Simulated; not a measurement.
The gradient vanishes at this geometry of BH2 (charge -1) (point group C2v).

```xyz
3

B     -0.0093     0.3428     0.0013
H     -1.0837    -0.2009    -0.0020
H      1.0930    -0.1419     0.0008
```
Charge -1, spin multiplicity 3.

Task: Minimum or saddle, according to B3LYP (VWN5)/def2-TZVPD, unrestricted as run?

Result: Minimum. Modes (cm⁻¹): 928, 2431, 2572. At this level the state lies 1.58 kcal/mol above the end found at multiplicity 1, a broken-symmetry solution (<S²> = 0.47) rather than a pure singlet. For the triplet, <S²> = 2.00.
